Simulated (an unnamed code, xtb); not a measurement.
One start, two levels: Cu2Br2, start arrangement: cis-bent.

```xyz
4

Cu    -0.3501    -1.6711    -0.1699
Cu     0.4658     0.0582     1.6504
Br    -0.8551    -0.8836    -2.5191
Br     0.7394     2.4965     1.0387
```
Charge 0, spin multiplicity 1.

With GFN2-xTB in xtb 6.7.1 the first stationary point (saddle of order 1 or more (36i, 20i cm⁻¹; values under 20i may be noise); C2v, probably held by the symmetry of the start) lies 14.9 kcal/mol below the start; after following the imaginary mode down by a further 38.3 kcal/mol, the atoms rearrange to a network that is planar, 4 bonds (2 Br with 2 neighbours, 2 Cu with 2 neighbours); point group D2h.

**Question.** What does B3LYP (VWN5)-D3(BJ)/def2-TZVP, restricted (unnamed code) give from the same start?

**Answer.** The same connectivity: the first stationary point (saddle of order 2, 54i, 46i cm⁻¹; C2v, probably held by the symmetry of the start) lies 15.5 kcal/mol below the start; after following the imaginary mode down by a further 48.1 kcal/mol, the atoms rearrange to a network that is planar, 4 bonds (2 Br with 2 neighbours, 2 Cu with 2 neighbours); point group D2h.
Bonds (Å): Cu1–Br3 2.409, Cu1–Br4 2.409, Cu2–Br3 2.409, Cu2–Br4 2.409; angles (°): Br3–Cu1–Br4 118.7, Br3–Cu2–Br4 118.7, Cu1–Br3–Cu2 61.3, Cu1–Br4–Cu2 61.3.  Bonds are judged by distance (1.2 times the sum of covalent radii, 1.32 for bridging hydrogen, 1.5 where pieces are held stiffly; atoms across a flat four-ring of two O, N, S or halogen bridges, and doubly bridged s-block atoms, are not joined).
